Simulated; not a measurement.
Charge is removed step by step from the 2p down level of the phosphorus ion P+, starting from [He] 2s2 2p(up 3, down 3) 3s2 3p2. Level of theory: non-relativistic Kohn-Sham, TPSS, spin-polarised, spherical densities, point nucleus; open shells are filled with parallel spins first; meta-GGA in the generalised Kohn-Sham scheme (a radial shooting solver on a logarithmic mesh with Libxc functionals). At the starting occupation the eigenvalue is -135.34 eV. Estimate the energy to remove one whole electron from this level, the eigenvalue at the end, and how far E(n) bends from a straight line.

Answer. Delta-SCF 151.65 eV; final eigenvalue -168.45 eV; the deviation from the straight line is -4.142 eV at 0.5 electron removed, the largest on the grid computed. Slater's transition state (half an electron removed) gives 151.52 eV. Integrating minus the eigenvalue over the occupation (Janak's theorem) gives 151.65 eV. The mean slope of the eigenvalue, de/dn, is 33.1 eV per electron.

Cost: 11 timed runs behind this took 0.11 to 0.12 s of wall time each (median 0.11 s), on one thread (processor not recorded).
